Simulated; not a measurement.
Values are calculated unless marked as measured or tabulated.
Species: Cd3+. Configuration: [Kr] 4d9. Level of theory: scalar-relativistic Kohn-Sham, SCAN, spin-polarised, spherical densities, finite nucleus; open shells are filled with parallel spins first (spin-orbit coupling, left out, can overturn this in heavy ions); meta-GGA in the generalised Kohn-Sham scheme; Fermi nuclear charge, rms radius 4.6087 fm (a radial shooting solver on a logarithmic mesh with Libxc functionals).

Normalised radial functions P(r) = r R(r), r in bohr:

r	4p up	4d up
0.00229	0.0036	0.0000
0.002982	0.0057	0.0000
0.003883	0.0092	0.0001
0.005056	0.0146	0.0002
0.006584	0.0232	0.0003
0.008573	0.0364	0.0007
0.01107	0.0559	0.0014
0.01442	0.0854	0.0029
0.01878	0.1275	0.0059
0.02445	0.1844	0.0118
0.03184	0.2552	0.0229
0.04146	0.3325	0.0434
0.05355	0.3956	0.0775
0.06973	0.4156	0.1344
0.0908	0.3463	0.2179
0.1182	0.1521	0.3254
0.154	-0.1565	0.4367
0.2005	-0.4789	0.5051
0.259	-0.6363	0.4692
0.3372	-0.4690	0.2734
0.4391	0.0484	-0.0840
0.5717	0.6956	-0.5156
0.7444	1.1230	-0.8645
0.9616	1.1266	-0.9910
1.252	0.8000	-0.8835
1.63	0.4068	-0.6327
2.123	0.1452	-0.3589
2.765	0.0331	-0.1542
3.6	0.0043	-0.0463

4p up: eigenvalue -104.93 eV, 2 radial nodes at r = 0.136, 0.430 bohr, <r> = 0.954 bohr, 90 % of the charge inside 1.40 bohr. 4d up: eigenvalue -46.634 eV, 1 radial node at r = 0.416 bohr, <r> = 1.19 bohr, 90 % of the charge inside 1.84 bohr.

The calculation behind this needed 0.27 s on one thread (processor not recorded).
